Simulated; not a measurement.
# Molecular dynamics of C2H6AlLi

Input:

```yaml
crystal:
  periodic: [false, false, false]
  atoms:
    - { symbol: Li, position_ang: [-2.081242, 0.746215, 0.697106] }
    - { symbol: C, position_ang: [-0.073139, 0.795371, 0.41798] }
    - { symbol: C, position_ang: [-0.730304, -0.507883, -0.149464] }
    - { symbol: Al, position_ang: [1.286556, -0.461688, -0.430943] }
    - { symbol: H, position_ang: [0.093236, 0.889079, 1.493403] }
    - { symbol: H, position_ang: [-0.154478, 1.727869, -0.144823] }
    - { symbol: H, position_ang: [-1.016718, -1.308032, 0.536688] }
    - { symbol: H, position_ang: [-1.264289, -0.46991, -1.101567] }
    - { symbol: H, position_ang: [1.779952, -0.06249, -1.915937] }
    - { symbol: H, position_ang: [2.160428, -1.348542, 0.597556] }
basis:
  gaussian: { orbitals: "6-31G" }
hamiltonian:
  xc: pbe0
  dispersion: d4
md:
  timestep: 4.0
  n_steps: 100
  ensemble: nvt_nose_hoover
  temperature: 500.0
  initial_velocities: maxwell_boltzmann
  seed: 370590
  nose_hoover: { tau: 50.0, chain_length: 5 }
```

Run as:

```bash
$ dft run input.yaml --threads 1 --pin off --max-ram 2048MiB --backend cpu --events-out ev --progress --plain --runs-dir out
```

It starts from a relaxed structure.

Output, in part (step lines, the closing report, with atoms numbered from 0):

```
md step     0: t =     0.00 fs  T =   500.0 K  F+E_penalty+E_count = -8964.70495117 eV  E_kin = 0.517040 eV  conserved = -8964.18791117 eV  (24 SCF iters)
[... lines left out ...]
Total energy: -8932.88930519 eV, -328.2776270360 hartree
Atom 0 at    -1.030647     0.425228    -0.102745 Å, force    -0.039578     0.433055     0.027133 eV/Å
Atom 1 at     1.271051     2.332488    -1.045486 Å, force    -0.559994    -0.425639     0.162920 eV/Å
Atom 2 at    -3.407530    -5.307289     1.118520 Å, force     0.015836     0.040228    -0.007727 eV/Å
Atom 3 at     1.633435     0.423243    -0.580892 Å, force    -0.490437     0.354986    -0.657105 eV/Å
Atom 4 at    -0.616631     4.900616    -1.565038 Å, force     0.059795    -0.111423     0.093086 eV/Å
Atom 5 at    -2.324563     8.512659    -2.051127 Å, force     0.120518    -0.263031     0.036677 eV/Å
Atom 6 at    10.547603     6.171532    29.406080 Å, force    -0.000408    -0.000167    -0.000865 eV/Å
Atom 7 at    -9.591765    -1.938633   -12.736545 Å, force     0.000864     0.000301     0.001769 eV/Å
Atom 8 at     2.848855    -0.573571    -0.451836 Å, force     0.155426    -0.255144     0.185921 eV/Å
Atom 9 at     0.100331    -0.249573    -1.286261 Å, force     0.737978     0.226834     0.158192 eV/Å
Dipole moment:    -0.716168    -1.460423    -0.195323 e Å
```

The steps, from the saved trajectory:

| time (fs) | T (K) | potential energy less start (eV) | conserved less start (meV/atom) |
| --- | --- | --- | --- |
| 0.0 | 500 | 0.000 | 0.00 |
| 12.0 | 30827 | 14.266 | 5190.92 |
| 24.0 | 12857 | 22.739 | 8862.99 |
| 36.0 | 5417 | 23.553 | 9127.94 |
| 48.0 | 1894 | 27.296 | 9601.40 |
| 60.0 | 4106 | 23.816 | 9614.02 |
| 72.0 | 81593 | 30.372 | 24639.38 |
| 84.0 | 9724 | 35.389 | 24636.28 |
| 96.0 | 3349 | 35.811 | 24632.83 |
| 108.0 | 2020 | 31.348 | 24300.84 |
| 120.0 | 2775 | 32.038 | 24548.00 |
| 132.0 | 4400 | 36.071 | 25698.10 |
| 144.0 | 2137 | 36.115 | 25698.12 |
| 156.0 | 1330 | 36.008 | 25698.87 |
| 168.0 | 2311 | 34.452 | 25717.77 |
| 180.0 | 536 | 33.368 | 25723.48 |
| 192.0 | 3410 | 29.864 | 25796.39 |
| 204.0 | 23152 | 29.364 | 28269.69 |
| 216.0 | 11769 | 36.102 | 32354.15 |
| 228.0 | 3933 | 36.014 | 32354.32 |
| 240.0 | 1972 | 35.864 | 32354.23 |
| 252.0 | 1236 | 35.725 | 32354.20 |
| 264.0 | 928 | 35.562 | 32354.24 |
| 276.0 | 910 | 35.247 | 32354.55 |
| 288.0 | 1525 | 34.220 | 32356.42 |
| 300.0 | 3026 | 31.374 | 32344.25 |
| 312.0 | 1376 | 31.642 | 32354.34 |
| 324.0 | 1294 | 31.429 | 32374.51 |
| 336.0 | 1252 | 30.881 | 32394.15 |
| 348.0 | 427 | 31.419 | 32398.79 |
| 360.0 | 1094 | 30.410 | 32390.17 |
| 372.0 | 978 | 28.164 | 32208.94 |
| 384.0 | 1496 | 27.672 | 32249.15 |
| 396.0 | 903 | 31.818 | 32676.36 |

All steps were run. The conserved energy changed by up to 33000 meV per atom, so the integration failed: the time step of 4 fs is too long for the fastest motions that this run met, and the later frames carry no physical meaning.

Parted: Li1–C2 2.03 → 3.13 Å, Li1–C3 2.03 → 6.32 Å, C2–C3 1.57 → 9.22 Å, C2–H5 1.09 → 3.23 Å, C2–H6 1.09 → 7.22 Å, C3–Al4 2.04 → 7.82 Å. Joined: Li1–Al4 3.75 → 2.71 Å, Li1–H10 4.73 → 1.77 Å. It ends as C + CH2AlLi + H + H + H + H. Pairs count as bonded within 1.25 times the sum of covalent radii (0.12 Å more for H–H).

Last frame:

```xyz
10
Properties=species:S:1:pos:R:3
Li -1.031 0.425 -0.103
C 1.271 2.333 -1.046
C -3.408 -5.307 1.119
Al 1.633 0.423 -0.581
H -0.617 4.901 -1.565
H -2.325 8.513 -2.051
H 10.548 6.171 29.406
H -9.592 -1.939 -12.736
H 2.849 -0.574 -0.452
H 0.100 -0.250 -1.286
```

Time of the run: 4.4 min on 1 thread of Intel(R) Xeon(R) 6975P-C (Granite Rapids), with other jobs on the host, peak memory 0.14 GiB.
